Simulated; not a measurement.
The numbers below are computed, except where a source is named.
Cl2+, 15 electrons, occupied as [He] 2s2 2p5.5 3s2 3p3 4f0.5 (fractional occupations, a model configuration). Level of theory: scalar-relativistic Kohn-Sham, exchange-only LDA, spin-polarised, spherical densities, point nucleus; open shells are filled with parallel spins first (a radial shooting solver on a logarithmic mesh with Libxc functionals).

Radial electron density D(r) = 4 pi r^2 rho(r):

```
   r/bohr * D(r) (the largest magnitude, 19.5, reaches the edge; | marks zero)
 0.007917 |     *
  0.01048 |        *
  0.01386 |             *
  0.01834 |                    *
  0.02426 |                             *
  0.03211 |                                       *
  0.04282 |                                                 *
  0.05666 |                                                      *
  0.07497 |                                                     *
  0.09919 |                                             *
   0.1312 |                                     *
   0.1736 |                                     *
   0.2298 |                                             *
    0.304 |                                                   *
   0.4022 |                                             *
   0.5365 |                          *
   0.7098 |            *
   0.9392 |          *
    1.243 |           *
    1.644 |        *
    2.176 |  *
    2.879 |*
    3.809 *
    5.039 *
    6.721 *
    8.893 *
    11.77 *
    15.57 *
```

D(r) has 4 maxima, at r = 0.0619, 0.311, 1.20, 5.77 bohr, and minima at 0.154, 0.874, 4.03 bohr, inside which lie 2.19, 9.88, 14.56 electrons.

Run time: the run behind this took 0.14 s of wall time on one thread (processor not recorded).
